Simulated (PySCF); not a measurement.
The dipole of `Cc1csc(C(=O)Cl)c1` from its density and from atomic charges.

Coordinates (GFN2-xTB, Å) and charges (e) from the PBE0/pcSseg-1 density (PySCF):

```tsv
atom	x	y	z	Mulliken	IAO	Hirshfeld	ESP-fitted
C1	-2.088	0.301	0.871	-0.0924	-0.4270	-0.1104	-0.5652
C2	-0.876	-0.123	0.111	-0.2799	-0.0072	-0.0052	+0.3762
C3	-0.863	-1.084	-0.864	-0.2276	-0.3061	-0.0659	-0.4381
S4	0.679	-1.341	-1.551	+0.3879	+0.3922	+0.1408	+0.1249
C5	1.363	-0.128	-0.507	-0.4677	-0.2189	-0.0573	-0.0538
C6	2.766	0.145	-0.615	+0.4073	+0.3530	+0.1531	+0.4405
O7	3.557	-0.330	-1.367	-0.3097	-0.3674	-0.2147	-0.3624
Cl8	3.308	1.361	0.571	-0.1522	-0.1062	-0.0595	-0.1597
C9	0.405	0.423	0.312	+0.1244	-0.1432	-0.0511	-0.3507
H10	-2.957	-0.271	0.559	+0.1189	+0.1539	+0.0519	+0.1546
H11	-2.285	1.359	0.704	+0.1394	+0.1599	+0.0521	+0.1721
H12	-1.932	0.154	1.938	+0.1387	+0.1597	+0.0521	+0.1731
H13	-1.698	-1.660	-1.215	+0.1134	+0.1784	+0.0615	+0.2713
H14	0.621	1.193	1.030	+0.0994	+0.1788	+0.0527	+0.2172
```

Question: Form Σ q r in debye for every column and set it beside the full dipole.

Answer: The full density gives (-4.83, -0.23, 1.10) D, 4.96 D in size; dipole vectors point from the negative to the positive end.

```tsv
scheme	μx	μy	μz	size (D)	share of the full size (%)	angle to the full dipole (°)
Mulliken	-5.94	-0.44	1.17	6.07	122	2
IAO	-4.47	-1.00	0.24	4.59	92	14
Hirshfeld	-3.33	-0.61	0.32	3.40	69	11
ESP-fitted	-4.86	-0.27	1.07	4.98	100	1
```

Question: Which set comes closest?

Answer: Length of the difference vector: ESP-fitted 0.06 D, Mulliken 1.13 D, IAO 1.21 D, Hirshfeld 1.74 D. Closest: ESP-fitted. 

Question: What is left for the Hirshfeld atoms' own dipoles?

Answer: The Hirshfeld atoms' densities add up to the full density, so μ = Σ q r + Σ (atomic dipoles). The atomic dipoles sum to (-4.83, -0.23, 1.10) − (-3.33, -0.61, 0.32) = (-1.50, 0.38, 0.78) D, 1.74 D in size.

Question: With the origin at the mean of the coordinates, (0.000, 0.000, -0.002) Å, which are the largest single terms, by size, of the IAO dipole along the direction of the full one?

Answer: O7 +6.62, C6 -4.81, C1 -4.54, H10 +2.23, H11 +1.78 D; all 14 atoms together +4.45 D. The single terms depend on the origin, their sum doesn't.

Question: Give the size of the full dipole in other units.

Answer: 4.96 D = 1.952 au = 1.033 e·Å = 16.55 × 10⁻³⁰ C·m.

Isolated species at its GFN2-xTB geometry (one conformer only).

The values belong to the conformer `[CH3:1][c:2]1[cH:3][s:4][c:5]([C:6](=[O:7])[Cl:8])[cH:9]1`: S4–C5–C6–O7 2°.

The PBE0/pcSseg-1 NMR shielding run behind this (14 atoms in its input) needed 83 s on one thread (processor not recorded).
